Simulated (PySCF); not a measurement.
In(F)2(Cl)(SH2) (ClF2H2InS), SMILES S.[F][In]([F])[Cl] (of its parts, which are bonded in the computed structure), neutral, multiplicity 1.

Geometry: PBE-D3(BJ)/def2-SVP. The def2 effective core potentials stand for the cores of In; spin–orbit coupling is left out.

Computed with PBE/def2-TZVP (PySCF).

Gas-phase values at a fixed geometry.

The total energy comes out as -1249.11390 hartree. The point group comes out as Cs. The highest occupied level is -7.86 eV and the lowest empty level comes out as -3.52 eV. The orbital gap is 4.35 eV, the dipole moment is 3.14 D and the quadrupole, principal values (traceless, Buckingham form, about the centre of nuclear charge) is -6.53, -5.15, 11.68 D·Å. The mean static polarisability comes out as 70.0 bohr³ (10.37 Å³). The polarisability, principal values comes out as 57.8, 60.7, 91.4 bohr³.
